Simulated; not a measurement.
A geometry optimisation was started from the structure below. [AlH4]− (intended: SMILES [AlH4-]), every atom displaced at random, sigma 0.40 A.

```xyz
5

Al     0.0958    -0.2070    -0.0429
H      0.9012    -0.6022     1.7523
H     -1.1839     1.0271     0.9571
H     -0.6816    -1.0800    -1.1843
H      0.8686     0.8620    -1.4823
```
Charge -1, spin multiplicity 1.

Task: Does this structure survive relaxation with frozen-core CCSD(T)/def2-TZVPD, restricted, and what comes out?

Result: After 5 energy evaluations the energy has fallen by 43.7 kcal/mol and the intended bonds are there. Against the start: Newly counted as bonds: Al1–H2 (2.01 → 1.65 Å), Al1–H3 (2.04 → 1.65 Å), Al1–H5 (1.95 → 1.65 Å). The end point (Td): minimum.

Final geometry:
```xyz
5

Al     0.0000    -0.0001     0.0000
H      0.9297    -0.6400     1.1972
H     -1.1480     0.9764     0.6600
H     -0.7284    -1.2145    -0.8375
H      0.9468     0.8781    -1.0196
```

Bonds are judged by distance (1.2 times the sum of covalent radii, 1.32 for bridging hydrogen, 1.5 where pieces are held stiffly; atoms across a flat four-ring of two O, N, S or halogen bridges, and doubly bridged s-block atoms, are not joined).
